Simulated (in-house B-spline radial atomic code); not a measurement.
Inner levels of actinium as electrons are removed. A shift is the extra binding of the orbital against the neutral atom ([Rn] 6d1 7s2). The density at the nucleus is averaged over the nuclear charge. Computed with a B-spline radial code for spherical atoms: Dirac-Hartree-Fock, average of the configuration, finite nuclei.

```tsv
ion	configuration	shift of 2s1/2 (eV)	shift of 3d5/2 (eV)	shift of 1s1/2 (eV)	radius of 2s1/2 (bohr)	radius of 3d5/2 (bohr)	radius of 1s1/2 (bohr)	Σ<r²> (bohr²)	change of density at nucleus (bohr⁻³)
Ac49+	[Kr] 4d4	2464.43	2387.93	2469.73	0.059395	0.14367	0.014333	1.8947	1730.14
Ac50+	[Kr] 4d3	2562.86	2477.04	2570	0.059387	0.14347	0.014333	1.762	2599.31
Ac51+	[Kr] 4d2	2662.43	2567.04	2671.48	0.059379	0.14328	0.014333	1.6322	3484.34
Ac52+	[Kr] 4d1	2763.14	2657.95	2774.18	0.05937	0.14308	0.014333	1.5052	4385.43
Ac53+	[Ar] 3d10 4s2 4p6	2864.98	2749.74	2878.09	0.059362	0.14287	0.014333	1.3809	5302.62
Ac54+	[Ar] 3d10 4s2 4p5	2967.46	2841.64	2990.59	0.05935	0.14267	0.014332	1.2588	5562.54
```

Timing: 7 timed runs behind this took 0.5 to 3.4 s of wall time each (median 0.81 s), on one thread (processor not recorded).
